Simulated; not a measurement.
`C[O][Zn][OH]` + HCl → `C[O][Zn][Cl]` + H₂O at 700 K and 1 bar (ligand exchange at a Zn–O bond).

Computed with an electronic-structure code on PBE0-D4/def2-TZVP structures; ΔE is electronic, products minus reactants. CCSD(T)/CBS adds triple-zeta CCSD(T) − MP2 to the extrapolated MP2 energy (def2 sets, frozen cores). This one scheme is used for every species. Scalar relativity is left out up to krypton. One conformer a species, not always the lowest.

| species | CCSD(T)/CBS energy (Eh) | H − E (kJ/mol) | S (J/(mol·K)) |
| --- | --- | --- | --- |
| `C[O][Zn][OH]` | -1969.20515 | 205.4 | 427.5 |
| HCl | -460.38127 | 38.4 | 211.8 |
| `C[O][Zn][Cl]` | -2353.24457 | 168.7 | 415.2 |
| H₂O | -76.37941 | 80.5 | 218.4 |

H − E and S are ideal-gas, rigid-rotor, harmonic terms from PBE0-D4/def2-TZVP, for one conformer and one mirror image of each species. 1 Eh = 2625.50 kJ/mol, R = 8.31446 J/(mol·K).

By hand: ΔE, ΔH, ΔS and ΔG.

ΔE = (-2353.24457) + (-76.37941) − (-1969.20515) − (-460.38127) = -0.03756 Eh = -98.6 kJ/mol. Δ(H − E) = 168.7 + 80.5 − 205.4 − 38.4 = 5.4, so ΔH = -93.2 kJ/mol. ΔS = 415.2 + 218.4 − 427.5 − 211.8 = -5.7 J/(mol·K). ΔG = -93.2 − 700 × (-5.7)/1000 = -89.2 kJ/mol.

By hand: the equilibrium constant, and the temperature at which ΔG would vanish if ΔH and ΔS stayed fixed.

log₁₀ K = −ΔG/(RT ln 10) = 6.7. ΔG = 0 at ΔH/ΔS = 16351 K, far beyond where these terms or the molecules hold.

The number of gas molecules stays the same, so ΔS is small and ΔH decides. A doubt of 5 kJ/mol in ΔE shifts log₁₀ K by 0.4 here. Other conformers and mirror images would add mixing entropy, several J/(mol·K) or more a flexible species. These are equilibria of isolated gas molecules and say nothing of rates. Largest T1 diagnostic: 0.017 (customary marks: 0.02 for closed shells, 0.045 for open ones).

Wall-clock times of runs on species here (2 to 8 atoms): PBE0-D4/def2-TZVP relaxation (4 runs), 0.65 to 25 s each; PBE0-D4/def2-TZVP vibrational analysis (4 runs), 0.8 to 81 s each. They ran on 2 to 4 threads of AMD EPYC 7R43 or Arm Neoverse V1 (where recorded). Some hosts were shared with other jobs. The program was a development build.
